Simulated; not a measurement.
Reaction (ligand exchange at a B–C bond): `NBC(N)S` + `N=CO` → `NB/N=C/O` + `NCS`

Calculated with an electronic-structure code (gas phase, PBE0-D4/def2-TZVP geometries, no zero-point term in ΔE). CCSD(T)/CBS adds triple-zeta CCSD(T) − MP2 to the extrapolated MP2 energy (def2 sets, frozen cores). This one scheme is used for every species. Functionals use def2-TZVPP. B3LYP here is the variant with VWN-RPA as its local correlation; programs differ in this. One conformer a species, not always the lowest.

```csv
level,ΔE (kJ/mol),difference from CCSD(T)/CBS
revPBE-D4,-61.6,4.7
r2SCANh-D4,-69.4,-3.1
ωB97M-V,-68.0,-1.7
BLYP,-73.6,-7.3
PBE0,-70.0,-3.7
B3LYP,-75.0,-8.7
CAM-B3LYP,-75.1,-8.8
MP2/def2-SVP,-74.8,-8.5
HF/def2-QZVPP,-85.8,-19.5
CCSD/CBS(def2),-68.1,-1.8
CCSD(T)/CBS,-66.3,0
```

Largest T1 diagnostic among the species: 0.015.

At CCSD(T), def2-SVP lies −5.1 kJ/mol from the extrapolated value and def2-TZVPP +0.1 kJ/mol. The D4 term adds +5.9 kJ/mol with B3LYP and +3.3 kJ/mol with PBE0; it sums over pairs of atoms, weighted by their polarisabilities, and B3LYP, whose exchange is more repulsive, gets the larger term.

CCSD(T)/CBS has its own doubt, a few kJ/mol and more with outer-core shells, so smaller differences from it don't rank the levels.

Wall times of runs on species here (6 to 12 atoms): revPBE-D4/def2-TZVPP single point (4 runs), 0.75 to 2.5 s each on 2 to 4 threads; CCSD(T)/def2-QZVPP single point, 9.2 min on 2 threads. They ran on Arm Neoverse V1 or Arm Neoverse V2 (where recorded). Some hosts were shared, and the program was a development build.
